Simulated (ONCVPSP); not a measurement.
Cutoff test, Cm, ONCV

- Element: Cm
- Generator: ONCVPSP 4.0.1
- Type: optimised norm-conserving Vanderbilt (ONCV)
- Functional: LDA (Perdew-Wang 92)
- Relativity: scalar-relativistic
- Frozen core: [Xe] 4f14 5d10 6s2
- Valence charge: 16
- Reference configuration: 5f6 6p6 6d2 7s2
- Partial waves: 7s: rc 2.45 bohr, ncon 3, nbas 7, qcut 2.5 1/bohr, 2 projectors, debl 0.7 Ha; 6p: rc 2.65 bohr, ncon 4, nbas 7, qcut 4.5 1/bohr, 2 projectors, debl 3 Ha; 6d: rc 2.35 bohr, ncon 4, nbas 8, qcut 4.3 1/bohr, 1 projector; 5f: rc 1.25 bohr, ncon 4, nbas 8, qcut 15.3 1/bohr, 2 projectors, debl 2.8 Ha
- Local potential: polynomial inside 0.85 bohr (lpopt 5, dvloc0 3 Ha)
- Core correction: none

Question: For each optimised wave give the share of its norm inside rc, the residual kinetic energy above qcut (Ha) and the cutoffs (Ha) for errors of 10, 1, 0.1 and 0.01 mHa per electron.

Answer:

```json
{"wave": "7s", "norm inside rc": "0.146", "residual KE": "2.3e-03", "10 mHa": "1.4", "1 mHa": "11.3", "0.1 mHa": "26.1", "0.01 mHa": "35.9"}
{"wave": "s projector 2", "norm inside rc": "0.163", "residual KE": "8.1e-04", "10 mHa": "2.3", "1 mHa": "3.1", "0.1 mHa": "32.1", "0.01 mHa": "40.3"}
{"wave": "6p", "norm inside rc": "0.949", "residual KE": "1.1e-06", "10 mHa": "4.7", "1 mHa": "6.1", "0.1 mHa": "7.1", "0.01 mHa": "8.2"}
{"wave": "p projector 2", "norm inside rc": "0.163", "residual KE": "2.0e-04", "10 mHa": "4.8", "1 mHa": "5.8", "0.1 mHa": "15.7", "0.01 mHa": "28.4"}
{"wave": "6d", "norm inside rc": "0.398", "residual KE": "2.0e-05", "10 mHa": "4.3", "1 mHa": "5.9", "0.1 mHa": "7.2", "0.01 mHa": "21.4"}
{"wave": "5f", "norm inside rc": "0.635", "residual KE": "3.4e-08", "10 mHa": "61.3", "1 mHa": "75.8", "0.1 mHa": "87.9", "0.01 mHa": "97.9"}
{"wave": "f projector 2", "norm inside rc": "0.061", "residual KE": "2.0e-08", "10 mHa": "54.0", "1 mHa": "70.7", "0.1 mHa": "84.8", "0.01 mHa": "96.0"}
```

The occupied waves need 76 Ha and 88 Ha for 1 and 0.1 mHa. Note: ghosts flagged at negative energy: s at -390.3 eV, s at -56.0 eV, p at -204.3 eV, d at -112.0 eV; GHOST(+) flagged for s at 91.9 eV. A true bound ghost makes a file unfit for plane-wave use. Its largest configuration-test error is -332 meV.

Time and hardware: the ONCVPSP run behind this took 6.8 s on one thread (processor not recorded).
